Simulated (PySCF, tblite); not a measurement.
Isomers of C6H8ClFO, one GFN2-xTB conformer each. Single-point energies are computed at PBE0/pcSseg-1 (PySCF, gas phase, no added dispersion term), electronic only.

```tsv
SMILES	GFN2-xTB relative energy (kcal/mol)
CC(C)/C(Cl)=C/C(=O)F	0.0
C[C@@]1(C(=O)Cl)C[C@@]1(C)F	0.6
F[C@H]1C=C(CCl)COC1	5.4
C=C[C@@H](C)[C@H](F)C(=O)Cl	16.8
FC[C@@H]1C=C[C@H](CCl)O1	9.0
```

Conformers: `[CH3:1][CH:2]([CH3:3])/[C:4]([Cl:5])=[CH:6]/[C:7](=[O:8])[F:9]` with C1–C2–C4–Cl5 -62°, C4–C6–C7–O8 1°; `[CH3:1][C@@:2]1([C:3](=[O:4])[Cl:5])[CH2:6][C@@:7]1([CH3:8])[F:9]` with C1–C2–C3–O4 168°; `[F:1][C@H:2]1[CH:3]=[C:4]([CH2:5][Cl:6])[CH2:7][O:8][CH2:9]1` with C3–C4–C5–Cl6 107°, F1–C2–C3–C4 141°, C3–C4–C7–O8 12°, C4–C7–O8–C9 -45°, C7–O8–C9–C2 66°; `[CH2:1]=[CH:2][C@@H:3]([CH3:4])[C@H:5]([F:6])[C:7](=[O:8])[Cl:9]` with C1–C2–C3–C4 118°, C2–C3–C5–F6 173°, C3–C5–C7–O8 -96°; `[F:1][CH2:2][C@@H:3]1[CH:4]=[CH:5][C@H:6]([CH2:7][Cl:8])[O:9]1` with F1–C2–C3–C4 47°, C5–C6–C7–Cl8 70°.

Task: What does PBE0/pcSseg-1 give for the same structures?

Result: 
```
                     SMILES  PBE0/pcSseg-1 E (Eh)  PBE0/pcSseg-1 (kcal/mol)  GFN2-xTB (kcal/mol)  point group
       CC(C)/C(Cl)=C/C(=O)F            -868.05306                       0.0                  0.0            –
C[C@@]1(C(=O)Cl)C[C@@]1(C)F            -868.04080                       7.7                  0.6           C1
C=C[C@@H](C)[C@H](F)C(=O)Cl            -868.02791                      15.8                 16.8           C1
        F[C@H]1C=C(CCl)COC1            -868.02126                      20.0                  5.4           C1
   FC[C@@H]1C=C[C@H](CCl)O1            -868.01965                      21.0                  9.0           C1
```

Both levels put the same isomer lowest; measured from each level's own lowest isomer, the values differ by up to 14.6 kcal/mol (F[C@H]1C=C(CCl)COC1: 5.4 against 20.0). As drawn, the lowest has a C=O bond, which the highest lacks. Neighbours under 2.5 kcal/mol apart (F[C@H]1C=C(CCl)COC1 and FC[C@@H]1C=C[C@H](CCl)O1) can change places with a better method, another conformer or zero-point energy.

Task: Which frontier levels, dipoles and rotational constants go with these structures?

Result: 
| SMILES | HOMO (eV, PBE0/pcSseg-1) | LUMO (eV) | dipole (D) | A, B, C (MHz) |
| --- | --- | --- | --- | --- |
| CC(C)/C(Cl)=C/C(=O)F | -8.12 | -2.03 | 4.83 | 2398, 803.9, 690.9 |
| C[C@@]1(C(=O)Cl)C[C@@]1(C)F | -8.32 | -1.21 | 1.94 | 2262, 1009, 849.3 |
| C=C[C@@H](C)[C@H](F)C(=O)Cl | -7.97 | -1.38 | 2.65 | 1694, 1121, 862.4 |
| F[C@H]1C=C(CCl)COC1 | -7.67 | -0.78 | 1.91 | 2400, 789.1, 675.5 |
| FC[C@@H]1C=C[C@H](CCl)O1 | -7.34 | -0.10 | 2.94 | 2591, 828.6, 759.8 |

Task: What happens when harmonic zero-point energies from GFN2-xTB frequencies are added?

Result: 
```tsv
SMILES	ZPE (kcal/mol)	electronic (kcal/mol)	with ZPE (kcal/mol)
CC(C)/C(Cl)=C/C(=O)F	79.9	0.0	0.0
C[C@@]1(C(=O)Cl)C[C@@]1(C)F	79.9	7.7	7.7
C=C[C@@H](C)[C@H](F)C(=O)Cl	79.2	15.8	15.2
F[C@H]1C=C(CCl)COC1	80.8	20.0	20.9
FC[C@@H]1C=C[C@H](CCl)O1	80.4	21.0	21.5
```

The zero-point energies span 1.6 kcal/mol. The order is unchanged.

Wall times with 17 atoms in the input, where recorded: PBE0/pcSseg-1 NMR shielding in PySCF (5 runs), 25 s to 1.8 min each. They ran on one thread of various AMD EPYC and Arm Neoverse processors (where recorded). Each time covers all that its run computed. Some hosts were shared with other jobs, which can slow a run.
